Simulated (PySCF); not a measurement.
## Computed vibrations of Sm(C4H4)

Sm(C4H4) (singlet in the valence; each metal's 4f electrons, 6 of them, lie in its core potential, out of spins and levels). PySCF 2.14.0, RKS PBE, Sm lcecp-0-SVP with ECP52, C def2-SVP, H def2-SVP; non-relativistic Hamiltonian with scalar-relativistic core potentials where named; density fitting; no spin-orbit coupling. Central differences of gradients.

```xyz
9

Sm    0.0000    0.0000   -0.6058
C     1.0364    0.0000    1.7556
C     0.0000    1.0364    1.7556
C    -1.0364    0.0000    1.7556
C     0.0000   -1.0364    1.7556
H     2.1239    0.0000    1.9250
H     0.0000    2.1239    1.9250
H    -2.1239    0.0000    1.9250
H     0.0000   -2.1239    1.9250
```

Run from Python with OMP_NUM_THREADS=2. Where DIIS fails, smearing, a level shift and second-order steps follow.
It took 72 s on 2 threads of Arm Neoverse V1, on a shared host.

(1) What are the harmonic wavenumbers and infrared intensities?

(2) Is this a minimum?

An lcecp potential fixes the number of 4f electrons, so in runs with it no electron can move into or out of that shell.

## Answers

(1) Modes are labelled in C4v; negative numbers are unstable modes, those under 60 cm⁻¹ near the noise; a finer grid moves soft modes by up to 10 cm⁻¹.
```json
{"cm⁻¹": "-284", "km/mol": "–", "symmetry": "e"}
{"cm⁻¹": "-284", "km/mol": "–", "symmetry": "e"}
{"cm⁻¹": "312", "km/mol": "11.0", "symmetry": "a1"}
{"cm⁻¹": "345", "km/mol": "38.2", "symmetry": "e"}
{"cm⁻¹": "345", "km/mol": "38.2", "symmetry": "e"}
{"cm⁻¹": "622", "km/mol": "0.0", "symmetry": "b1"}
{"cm⁻¹": "662", "km/mol": "126.5", "symmetry": "a1"}
{"cm⁻¹": "683", "km/mol": "0.0", "symmetry": "b1"}
{"cm⁻¹": "882", "km/mol": "39.2", "symmetry": "e"}
{"cm⁻¹": "882", "km/mol": "39.2", "symmetry": "e"}
{"cm⁻¹": "906", "km/mol": "0.0", "symmetry": "b1"}
{"cm⁻¹": "920", "km/mol": "0.0", "symmetry": "b2"}
{"cm⁻¹": "1117", "km/mol": "0.0", "symmetry": "a2"}
{"cm⁻¹": "1205", "km/mol": "0.0", "symmetry": "b2"}
{"cm⁻¹": "1225", "km/mol": "2.7", "symmetry": "a1"}
{"cm⁻¹": "1260", "km/mol": "0.4", "symmetry": "e"}
{"cm⁻¹": "1260", "km/mol": "0.4", "symmetry": "e"}
{"cm⁻¹": "3110", "km/mol": "0.0", "symmetry": "b1"}
{"cm⁻¹": "3125", "km/mol": "21.1", "symmetry": "e"}
{"cm⁻¹": "3125", "km/mol": "21.1", "symmetry": "e"}
{"cm⁻¹": "3152", "km/mol": "0.3", "symmetry": "a1"}
```

(2) No: 2 unstable; the lowest moves the atoms so:
```
Sm   0.01  0.01  0.00
C    0.01 -0.08 -0.14
C   -0.04  0.02 -0.27
C    0.01 -0.08  0.14
C   -0.04  0.02  0.27
H   -0.06 -0.04  0.29
H   -0.02 -0.11  0.55
H   -0.06 -0.04 -0.29
H   -0.02 -0.11 -0.55
```
